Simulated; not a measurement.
A nudged elastic band was laid between two geometries of C₃H₇NSe (12 atoms, charge 0, multiplicity 1).

These are results of RKS PBE0-D4/def2-SVP, not measurements.

```json
{"movable images": "5", "climbing image": "yes", "spring": "5.0 eV/Å²", "optimiser": "quadratic models (default)", "start path": "through a guess of the saddle point", "force threshold": "0.03 eV/Å", "iteration limit": "60", "end points": "relaxed"}
```

Image 0:

```xyz
12
Properties=species:S:1:pos:R:3
C -1.248 0.399 0.134
C 0.235 0.564 0.313
N 0.805 1.390 1.094
C 1.120 -0.328 -0.514
Se 1.016 -2.226 -0.013
H -1.553 -0.623 0.411
H -1.809 1.113 0.754
H -1.532 0.548 -0.921
H 0.104 1.942 1.598
H 0.895 -0.253 -1.588
H 2.165 -0.035 -0.346
H -0.122 -2.547 -0.888
```

Image 6:

```xyz
12
Properties=species:S:1:pos:R:3
C -1.319 0.666 -0.688
C -0.175 0.437 -0.016
N 0.137 0.966 1.223
C 0.919 -0.382 -0.630
Se 1.440 -1.940 0.455
H -1.459 0.277 -1.696
H 0.711 0.353 1.795
H -2.120 1.275 -0.261
H -0.646 1.350 1.737
H 0.645 -0.723 -1.634
H 1.850 0.203 -0.697
H 0.095 -2.537 0.446
```

Problem. Which bonds break or form, and what moves?

Solution. Bonds broken: C1–H7. Bonds formed: N3–H7.

Problem. What energy profile does the band end with?

Solution. It converged. The highest image is number 3 of 0 to 6, 360.2 kJ/mol above the first end and 359.7 kJ/mol above the last; the last end lies 0.6 kJ/mol above the first. The profile has 2 maxima (images 1, 3) with wells between them (image 2): this band takes more than one step, which may be the mechanism or a detour left from its start path. Neighbouring images differ by up to 3.7 eV, so the band resolves the path poorly. A vibrational analysis at the climbing image gives one clearly imaginary mode, 1800i cm⁻¹: a first-order saddle point. The orbitals stay closed-shell, which can raise the energy where a bond breaks towards radicals; this wasn't checked here.

| image | path coordinate (Å) | energy (kJ/mol) | C1–H7 (Å) | N3–H7 (Å) |
| --- | --- | --- | --- | --- |
| 0 | 0.00 | 0.0 | 1.10 | 2.65 |
| 1 | 1.44 | 4.6 | 1.10 | 2.75 |
| 2 | 2.88 | 2.6 | 1.10 | 2.98 |
| 3 | 4.33 | 360.2 | 1.61 | 1.53 |
| 4 | 5.23 | 72.6 | 2.47 | 1.02 |
| 5 | 6.13 | 13.4 | 3.06 | 1.02 |
| 6 | 7.04 | 0.6 | 3.22 | 1.02 |

Problem. What is the geometry of the highest image?

Solution. 
```xyz
12
Properties=species:S:1:pos:R:3
C -1.290 0.608 -0.319
C 0.057 0.576 0.084
N 0.589 1.218 1.169
C 0.993 -0.411 -0.565
Se 1.214 -2.069 0.455
H -1.657 -0.095 -1.068
H -0.578 0.238 1.081
H -1.977 1.351 0.091
H -0.077 1.924 1.505
H 0.688 -0.662 -1.588
H 1.988 0.053 -0.582
H 0.127 -2.786 -0.231
```

Run time: 4.7 min on 2 threads of Intel(R) Xeon(R) 6975P-C (Granite Rapids), on a shared host, peak memory 0.34 GiB.
